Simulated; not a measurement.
cis-FeMe2(PF3)4 (C₂H₆F₁₂FeP₄). Charge 0, multiplicity 1. Geometry PBE-D4/def2-SVP.

Cartesian coordinates in Å:
```
C 1.9348 0.1315 -0.6158
C -0.6483 1.7635 -0.7491
F -2.2221 -0.6223 2.3695
F -2.8133 -1.7150 0.2918
F -3.1514 0.6656 0.5460
F 1.3481 -2.9685 -0.2063
F -0.2591 -2.9466 1.5989
F 1.8981 -1.8914 1.8745
F -0.5695 1.9891 2.4204
F 1.4647 2.4464 1.2030
F 1.4243 0.6802 2.8325
F -0.0741 -2.1175 -2.4526
F 0.2544 0.1798 -3.0788
F -1.9475 -0.5849 -2.4497
Fe -0.0615 -0.1144 0.0782
P -1.9957 -0.4235 0.7901
P 0.6930 -1.9125 0.8121
P 0.5496 1.1868 1.5841
P -0.4358 -0.6542 -1.8968
H 2.2440 -0.6658 -1.3202
H 2.6772 0.1201 0.2068
H 1.9954 1.1055 -1.1337
H -1.4759 1.6572 -1.4771
H 0.2149 2.2380 -1.2495
H -1.0443 2.4529 0.0216
```

Single mean-field runs in def2-TZVP are fitted with def2-universal-jkfit.

(1) Estimate the orbital energies around the gap (eV) with HF/STO-3G, PBE-D4/def2-SVP, PBE-D4/def2-TZVP, r2SCAN-D4/def2-TZVP, PBE0-D4/def2-SVP.

Results:

(1) 
| orbital | HF/STO-3G | PBE-D4/def2-SVP | PBE-D4/def2-TZVP | r2SCAN-D4/def2-TZVP | PBE0-D4/def2-SVP |
| --- | --- | --- | --- | --- | --- |
| HOMO−13 | -12.81 | -10.26 | -10.56 | -11.16 | -12.68 |
| HOMO−12 | -12.79 | -10.23 | -10.53 | -11.13 | -12.65 |
| HOMO−11 | -12.78 | -10.16 | -10.39 | -10.86 | -12.07 |
| HOMO−10 | -12.63 | -10.03 | -10.26 | -10.74 | -11.97 |
| HOMO−9 | -12.51 | -9.77 | -9.98 | -10.40 | -11.57 |
| HOMO−8 | -12.12 | -9.76 | -9.96 | -10.35 | -11.50 |
| HOMO−7 | -11.06 | -9.67 | -9.88 | -10.29 | -11.46 |
| HOMO−6 | -10.84 | -9.27 | -9.44 | -9.79 | -10.86 |
| HOMO−5 | -10.66 | -8.61 | -8.75 | -9.12 | -10.20 |
| HOMO−4 | -7.81 | -7.68 | -7.85 | -8.07 | -9.01 |
| HOMO−3 | -7.46 | -7.59 | -7.78 | -8.02 | -8.92 |
| HOMO−2 | -6.95 | -7.13 | -7.40 | -7.69 | -8.90 |
| HOMO−1 | -6.57 | -6.95 | -7.23 | -7.53 | -8.87 |
| HOMO | -4.75 | -6.47 | -6.75 | -7.02 | -8.28 |
| LUMO | 7.79 | -2.82 | -3.04 | -2.82 | -1.72 |
| LUMO+1 | 7.92 | -2.48 | -2.72 | -2.50 | -1.35 |
| LUMO+2 | 8.64 | -1.57 | -1.82 | -1.69 | -0.91 |
| LUMO+3 | 8.84 | -1.38 | -1.65 | -1.49 | -0.73 |
| LUMO+4 | 9.29 | -1.11 | -1.44 | -1.23 | -0.43 |
| LUMO+5 | 10.17 | -1.09 | -1.38 | -1.20 | -0.27 |

Timing: 5 timed runs behind this (inputs of 25 atoms) took 3.4 to 11 s of wall time each (median 6 s), on one NVIDIA H100 GPU, with 2 threads of AMD EPYC 7R13. For example: PBE-D4/def2-SVP single point, 4.9 s; PBE0-D4/def2-SVP single point, 6 s; r2SCAN-D4/def2-TZVP single point, 8.5 s; PBE-D4/def2-TZVP single point, 11 s. Launch command: `dft run in.yaml --threads 2 --pin off --events-out ev --progress --plain --max-ram 22528MiB --backend cuda --devices 0, --max-vram 18GiB`. This isn't a like-for-like benchmark. The hosts and some GPUs were shared, so the times are rough. The program was a development build.
